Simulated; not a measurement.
Gas-phase electronic energies from the program, PBE0-D4/def2-TZVP geometries. CBS: MP2 limit from def2 TZ/QZ plus the TZ coupled-cluster correction, frozen cores. Functionals use def2-TZVPP. B3LYP here is the variant with VWN-RPA as its local correlation; programs differ in this. Each species was taken in one conformer, which may not be the lowest.

Consider the substitution at a C–C bond: `CC(F)(S)S` + `BSC(O)O` → `BSC(O)OC` + `FC(S)S`.

```json
{"species": "`CC(F)(S)S`", "B3LYP energy (Eh)": "-975.57630"}
{"species": "`BSC(O)O`", "B3LYP energy (Eh)": "-614.73696"}
{"species": "`BSC(O)OC`", "B3LYP energy (Eh)": "-654.05220"}
{"species": "`FC(S)S`", "B3LYP energy (Eh)": "-936.24203"}
```

Problem. Work out ΔE.

Solution. ΔE = (-654.05220) + (-936.24203) − (-975.57630) − (-614.73696) = 0.01903 Eh = +50.0 kJ/mol. CCSD(T)/CBS gives +61.7 kJ/mol.

Largest T1 diagnostic among the species: 0.014.

In def2-TZVPP, CCSD(T) changes the Hartree–Fock value by +11.8 kJ/mol (the triples alone add +1.4 kJ/mol) and MP2 changes it by +17.5 kJ/mol.

Wall time of a run on species here: PBE0-D4/def2-TZVP vibrational analysis, 1.7 min. It ran on 2 threads of Arm Neoverse V1. Shared host; development build.
